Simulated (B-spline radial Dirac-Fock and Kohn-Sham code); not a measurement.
Model: relativistic Hartree-Fock (Dirac-Fock) wave functions, averaged over the configuration. Program: an atomic code on a B-spline grid.

Q: This computed X-ray form factor belongs to an atom or ion in its tabulated ground configuration. Which?

| sin θ/λ (Å⁻¹) | f₀ |
| --- | --- |
| 0.09 | 46.822 |
| 0.13 | 46.629 |
| 0.19 | 46.213 |
| 0.72 | 37.463 |
| 0.87 | 34.135 |
| 1.04 | 30.416 |
| 1.26 | 26.053 |
| 2.67 | 13.358 |
| 3.88 | 8.545 |

A: Ra⁴¹⁺, with 47 electrons in [Kr] 4d10 4f1. f₀ tends to the number of electrons as s goes to zero, which the first rows give only roughly, and the rate of fall reflects the nuclear charge, 88.

Q: This computed X-ray form factor belongs to an atom or ion in its tabulated ground configuration. Which?

```csv
sin θ/λ (Å⁻¹),f₀
0.35,47.844
0.45,42.079
0.6,35.115
0.7,31.354
1,23.068
1.1,21.150
1.6,15.534
4,5.265
5,4.287
```

A: Tm⁴⁺, with 65 electrons in [Xe] 4f11. f₀ tends to the number of electrons as s goes to zero, which the first rows give only roughly, and the rate of fall reflects the nuclear charge, 69.
